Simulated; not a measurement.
The numbers below are computed, except where a source is named.
The rhenium ion Re40+, 35 electrons, occupied as [Ar] 3d10 4s2 4p5. Code: a radial shooting solver on a logarithmic mesh with Libxc functionals. Model: scalar-relativistic Kohn-Sham, AM05, spin-polarised, spherical densities, point nucleus; open shells are filled with parallel spins first (spin-orbit coupling, left out, can overturn this in heavy ions).

Normalised radial functions P(r) = r R(r), r in bohr:

r,3p down,3d down,4s up
0.001217,0.0136,0.0001,0.2132
0.001547,0.0203,0.0001,0.2531
0.001967,0.0302,0.0002,0.2981
0.002501,0.0450,0.0005,0.3472
0.003179,0.0669,0.0009,0.3987
0.004042,0.0990,0.0017,0.4492
0.005138,0.1458,0.0033,0.4933
0.006531,0.2129,0.0063,0.5225
0.008303,0.3074,0.0120,0.5253
0.01056,0.4365,0.0225,0.4872
0.01342,0.6063,0.0419,0.3919
0.01706,0.8171,0.0767,0.2260
0.02169,1.0571,0.1378,-0.0136
0.02757,1.2929,0.2410,-0.3077
0.03477,1.4564,0.4009,-0.5932
0.0442,1.4644,0.6509,-0.7966
0.05618,1.1965,1.0026,-0.7850
0.07142,0.5719,1.4462,-0.4605
0.0908,-0.3792,1.9235,0.1581
0.1154,-1.4472,2.3154,0.8470
0.1467,-2.2676,2.4662,1.1964
0.1865,-2.4975,2.2613,0.8318
0.2371,-2.0664,1.7242,-0.2286
0.3015,-1.2722,1.0456,-1.4066
0.3832,-0.5586,0.4767,-1.9324
0.4872,-0.1631,0.1515,-1.5543
0.6193,-0.0287,0.0304,-0.7793
0.7873,-0.0027,0.0034,-0.2330
1.001,-0.0001,0.0002,-0.0378
1.272,0.0000,0.0000,-0.0029

3p down: eigenvalue -4172.3 eV, 1 radial node at r = 0.0831 bohr, <r> = 0.195 bohr, 90 % of the charge inside 0.290 bohr. 3d down: eigenvalue -3658.4 eV, 0 radial nodes, <r> = 0.176 bohr, 90 % of the charge inside 0.271 bohr. 4s up: eigenvalue -2149.7 eV, 3 radial nodes at r = 0.0214, 0.0860, 0.227 bohr, <r> = 0.394 bohr, 90 % of the charge inside 0.557 bohr.

The run behind this took 0.21 s of wall time on one thread (processor not recorded).
